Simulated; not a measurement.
C IV, 3 electrons, occupied as [He] 2s1.

All-electron calculation, non-relativistic Kohn-Sham, revPBE, spin-polarised, spherical densities, point nucleus; open shells are filled with parallel spins first. Program: a radial shooting solver on a logarithmic mesh with Libxc functionals.

Energy parts (Ry):
total: -69.56439
kinetic: 69.45524
electron-nucleus: -149.70299
Hartree: 18.69102
exchange-correlation: -8.00766

Orbitals (lengths in bohr, moments of r in powers of bohr):
| orbital | occ. | eigenvalue (Ry) | <r^2> |
|---|---|---|---|
| 1s up | 1 | -24.41877 | 0.09788 |
| 1s down | 1 | -24.34660 | 0.09788 |
| 2s up | 1 | -4.24305 | 1.894 |

The highest occupied level is 2s up at -57.730 eV. For comparison, the ionisation energy in NIST's Atomic Spectra Database is 64.494 eV (measured). In exact Kohn-Sham theory the highest level is minus the ionisation energy, but local and semilocal functionals leave it too shallow, through self-interaction and a potential that decays too fast; potentials with the right tail come closer. The spin density at the nucleus is 4.959 e/bohr^3 (1s 0.115, 2s 4.844), a Fermi contact field of 260 T. Summed over all electrons, <r^2> = 2.089 bohr^2, which gives a Langevin (diamagnetic) susceptibility term of -1.65 x 10^-6 cm^3/mol. The electron density at the nucleus is 128 e/bohr^3. Virial ratio -V/T = 2.00157. Spin moment in Bohr magnetons: 1. The density falls to 0.001 e/bohr^3 at r = 2.44 bohr.

Time and hardware: the calculation behind this needed 0.05 s (wall time) on one thread (processor not recorded).
